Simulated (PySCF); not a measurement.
# Identify the compound

An unknown has the formula C₁₀H₈O₃. Its calculated NMR data are:

1H NMR (300 MHz, computed): δ 7.44 (d, J = 10.7 Hz, 1H), 7.31 (d, J = 9.6 Hz, 1H), 6.92 (dd, J = 9.6, 2.3 Hz, 1H), 6.60 (d, J = 2.3 Hz, 1H), 6.09 (d, J = 10.7 Hz, 1H), 3.77 (s, 3H).

13C{1H} NMR (computed): δ 167.8 (C), 162.7 (C), 159.3 (C), 148.4 (CH), 134.0 (CH), 118.3 (CH), 118.2 (CH), 114.8 (C), 100.8 (CH), 54.6 (CH3).

No relativistic terms, no solvent, single conformer, averaged over atoms made equivalent by symmetry, fast rotation or ring inversion. Shieldings: GIAO PBE0/pcSseg-1; PBE0-D3(BJ)/def2-SVP structure; J couplings at B3LYP/pcJ-1 (without the spin–dipole term); PySCF 2.14.0 with density-fitted response routines.

Chemical shifts δ = σref − σ; 1H (σ = 31.27 ppm), 13C (σ = 184.41 ppm) vs TMS, all at this level.

What is the structure?

Answers


Rings plus π bonds: 7 (2 rings in the answer). 10 carbon signals for 10 carbons: no two carbons are equivalent. Carbon types of the structure: 4 × C, 5 × CH, 1 × CH3, which accounts for all hydrogens. δC 167.8: aromatic carbon bearing oxygen; an ipso carbon deshielded by its heteroatom. δC 162.7, 114.8: ring-fusion aromatic carbon. δC 159.3: ring carbonyl carbon. δC 148.4, 118.3: unsaturated ring CH. δC 134.0, 118.2, 100.8: aromatic CH. δC 54.6: methyl carbon bonded to O; pulled downfield by the heteroatom. δH 7.31, 6.92, 6.60: hydrogen on an aromatic CH. The protons at 7.44 and 6.09 share a coupling of 10.7 Hz (vicinal, an ortho-type coupling). The protons at 6.92 and 7.31 share a coupling of 9.6 Hz (vicinal, an ortho-type coupling).

Structure: SMILES COc1ccc2ccc(=O)oc2c1.

The data come from this structure; uniqueness wasn't tested.

Multiplet labels drop couplings under 1 Hz and merge nearly equal ones. Unscaled 3J(H,H) at this level run about 10 % above measured values. Shifts are as computed. Against solution values, carbons near 30 ppm lie about +2 ppm off and those near 130 ppm about +5 ppm. Of 1211 compounds with measured shifts, 218 miss one by over three times the rms of a fit or turn the order of signals round; such compounds aren't used in these exercises.

Wall times with 21 atoms in the input: PBE0/pcSseg-1 NMR shielding, 70 s; B3LYP/pcJ-1 indirect spin-spin coupling, 2.7 min. They ran on one thread of Intel Xeon Platinum 8488C. The times give a sense of scale, and aren't a controlled comparison. The hosts were shared with other jobs, which can slow a run.
